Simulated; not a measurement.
One change: `[CH3][Ta]([F])([F])=[S]` becomes `[F][Ta]([F])([F])=[S]`.

PBE0-D4/def2-TZVP geometries, multiplicity 1.

Elements past krypton have def2 core potentials.

```
                             property  `[CH3][Ta]([F])([F])=[S]`
   LUMO energy (PBE0/def2-TZVPP) / eV                      -1.99
    LUMO energy (PBE/def2-TZVPP) / eV                      -2.85
    HOMO energy (PBE/def2-TZVPP) / eV                      -6.70
HOMO energy (ωB97M-V/def2-TZVPP) / eV                     -10.00
  HOMO energy (B3LYP/def2-TZVPP) / eV                      -7.65
  HOMO–LUMO gap (PBE/def2-TZVPP) / eV                       3.85
```

Give the same properties after the change, and the shifts. (Best estimate.)

The calculation gave: 
```
                             property  `[F][Ta]([F])([F])=[S]`  shift
   LUMO energy (PBE0/def2-TZVPP) / eV                    -2.10  -0.11
    LUMO energy (PBE/def2-TZVPP) / eV                    -2.89  -0.04
    HOMO energy (PBE/def2-TZVPP) / eV                    -7.10  -0.40
HOMO energy (ωB97M-V/def2-TZVPP) / eV                   -10.41  -0.41
  HOMO energy (B3LYP/def2-TZVPP) / eV                    -8.08  -0.43
  HOMO–LUMO gap (PBE/def2-TZVPP) / eV                     4.21   0.36
```

With PBE0 the HOMO falls by 0.43 eV and the LUMO falls by 0.11 eV, so the gap widens by about 0.32 eV. PBE moves the HOMO by -0.40 eV and ωB97M-V by -0.41 eV. The zero-point energy changes by -85.9 kJ/mol with -9 modes.

B3LYP here is the variant with VWN-RPA as its local correlation; programs differ in this.

Positive LUMOs are unbound, so they and the gaps depend on the basis.

Wall-clock times of runs on species here (5 to 8 atoms): PBE0-D4/def2-TZVPP single point (2 runs), 1.9 to 2.7 s each; B97M-V/def2-TZVPP single point (2 runs), 6 to 9 s each; wB97M-V/def2-TZVPP single point (2 runs), 8.5 to 12 s each; PBE0-D4/def2-TZVP relaxation (2 runs), 13 to 19 s each; PBE0-D4/def2-TZVP vibrational analysis (2 runs), 53 to 97 s each. They ran on 4 threads of Arm Neoverse V1 or Arm Neoverse V2. The hosts were shared with other jobs. The program was a development build.
